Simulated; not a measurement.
Problem. The mean radii <r> (bohr) of the occupied orbitals of an atom or ion are listed with their occupations. All-electron calculation, scalar-relativistic Kohn-Sham, PBEsol, spin-polarised, spherical densities, finite nucleus; Fermi nuclear charge, rms radius of each element as measured or else 0.836 A^(1/3) + 0.57 fm. Program: a radial shooting solver on a logarithmic mesh with Libxc functionals.

orbital  occ.      <r>
1s up       1  0.01529
1s down     1  0.01529
2s up       1  0.06433
2s down     1  0.06433
2p up       3  0.05883
2p down     3  0.05883
3s up       1   0.1660
3s down     1   0.1660
3p up       3   0.1685
3p down     3   0.1685
3d up       5   0.1528
3d down     5   0.1528
4s up       1   0.3634
4s down     1   0.3634
4p up       3   0.3885
4p down     3   0.3885
4d up       5   0.4065
4d down     5   0.4065
4f up       7   0.4178
4f down     7   0.4177
5s up       1   0.7885
5s down     1   0.7885
5p up       3   0.8950
5p down     3   0.8941
5d up       5    1.122
5d down     5    1.113
6s up       1    1.891
6s down     1    1.870
6p up       3    2.339

Name the element and its charge. Open shells, if any, are filled with parallel spins first.

Solution. Z = 85, astatine, charge +2: At2+ in [Hg] 6p3. The 1s radius gives Z: for a bare nucleus <r> = (2 gamma + 1)/(2Z) with gamma = sqrt(1 - (Z/c)^2), 0.01511 bohr for Z = 85, and screening makes it slightly larger (0.01529 here). The occupations add up to 83, and the charge is Z minus that.

The run behind this took 0.31 s of wall time on one thread (processor not recorded).
